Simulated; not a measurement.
HfI₃ (SMILES [I][Hf]([I])[I]), doublet, geometry from GFN2-xTB (such geometries of metal compounds can be far from the true shape) (the multiplicity is a formal guess) (core potentials on Hf, I); B3LYP/def2-SVP.

This input is right and runs as meant.

The input:
Input:
```yaml
crystal:
  periodic: [false, false, false]
  atoms:
    - {symbol: Hf, position_ang: [-0.00000000, -0.00000000, 0.00000000]}
    - {symbol: I, position_ang: [-2.14756836, -1.65290516, -0.26259166]}
    - {symbol: I, position_ang: [-0.03372030, 2.46863083, -1.14796536]}
    - {symbol: I, position_ang: [2.18128866, -0.81572567, 1.41055703]}
basis:
  gaussian:
    orbitals: def2-SVP
hamiltonian:
  xc: b3lyp
magnetization: {spin_polarized: true, initial_magnetization: 1}
```

It converges to -941.58052 Eh.

Edit:
```diff
   atoms:
-    - {symbol: Hf, position_ang: [-0.00000000, -0.00000000, 0.00000000]}
+    - {symbol: Hf, position: [-0.00000000, -0.00000000, 0.00000000]}
```

Question: What does the program do after this edit?

Answer: position was typed without its unit. The program stops before any SCF cycle: `Error: invalid value for 'crystal.atoms': an atom of a molecule in open space has symbol and position_ang alone`.

Edit:
Input:
```diff
   gaussian:
-    orbitals: def2-SVP
+    orbital: def2-SVP
 hamiltonian:
```

Question: What does the program do after this edit?

Answer: A key is misspelt. The program stops before any SCF cycle: `Error: YAML parse error: error: line 10 column 5: unknown field 'orbital', expected one of orbitals, fitting, final_grid, nuclear_model, ghost_atoms, point_charges, symmetry_tolerance_ang, pivot_positions_ang, initial_orbitals, maximum_overlap, occupation`.

Edit:
```diff
 magnetization: {spin_polarized: true, initial_magnetization: 1}
+accuracy: tight
```

Question: What does the program do after this edit?

Answer: accuracy has a value that isn't offered. The program stops before any SCF cycle: `Error: YAML parse error: error: line 14 column 1: unknown variant 'tight', expected one of low, medium, high`.

Edit:
```diff
   xc: b3lyp
-magnetization: {spin_polarized: true, initial_magnetization: 1}
+magnetization: {spin_polarized: true, initial_magnetization: 3}
```

Question: Predict the outcome of the edited job.

Answer: 3 unpaired electrons were typed, another state of the same parity. The run ends without an error, but with the wrong result: -941.43875 Eh against -941.58052 Eh for the correct input (89.0 kcal/mol). Signs: <S^2> 3.76 in place of 0.75.
